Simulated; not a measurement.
Name a neutral molecule of Al, C, Si and H with LUMO energy (ωB97M-V/def2-TZVPP) between -0.55 and -0.25 eV and size of the dipole moment (B3LYP/def2-TZVPP) between 0.90 and 1.20 D (PBE0-D4/def2-TZVP geometry).

`C[CH]([SiH3])[AlH][AlH2]` (-0.46 eV, 1.09 D); `C=[C]1[AlH][SiH2]1` (-0.38 eV, 1.04 D); `CC[SiH2][AlH2]` (-0.34 eV, 0.93 D); `C[SiH](C)[AlH2]` (-0.28 eV, 1.04 D); `CC1=C[SiH]1[AlH2]` (-0.43 eV, 1.07 D); `C[Si]1([AlH2])CC1` (-0.31 eV, 0.97 D). Other molecules can fit too; these were computed, each in one conformer that needn't be the lowest.

B3LYP here is the variant with VWN-RPA as its local correlation; programs differ in this.

Wall-clock times of runs on species here: PBE0-D4/def2-TZVP vibrational analysis (4 runs), 1.9 to 3.6 min each. They ran on 2 to 4 threads of Arm Neoverse V1 or Intel Xeon 6975P-C (where recorded). Some shared hosts; development build.
